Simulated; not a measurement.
Cm52+, 44 electrons, occupied as [Kr] 4d8. Method: scalar-relativistic Kohn-Sham, r2SCAN, spin-polarised, spherical densities, finite nucleus; open shells are filled with parallel spins first (spin-orbit coupling, left out, can overturn this in heavy ions); meta-GGA in the generalised Kohn-Sham scheme; Fermi nuclear charge, rms radius 5.8153 fm; computed with a radial shooting solver on a logarithmic mesh with Libxc functionals.

Normalised radial functions P(r) = r R(r), r in bohr:

r,4d up
0.0006627,0.0000
0.0008425,0.0001
0.001063,0.0001
0.001351,0.0002
0.001717,0.0004
0.002183,0.0007
0.002775,0.0012
0.0035,0.0023
0.004449,0.0042
0.005656,0.0079
0.00719,0.0147
0.00914,0.0270
0.01162,0.0490
0.01465,0.0858
0.01863,0.1497
0.02368,0.2533
0.0301,0.4114
0.03827,0.6336
0.04826,0.8993
0.06135,1.1761
0.07799,1.3430
0.09915,1.2338
0.126,0.6977
0.159,-0.2199
0.2021,-1.3041
0.2569,-2.0250
0.3266,-1.9983
0.4151,-1.3455
0.5236,-0.6199
0.6656,-0.1720
0.8461,-0.0262

4d up: eigenvalue -3133.1 eV, 1 radial node at r = 0.151 bohr, <r> = 0.296 bohr, 90 % of the charge inside 0.431 bohr.

The calculation behind this needed 0.17 s of wall time on one thread (processor not recorded).
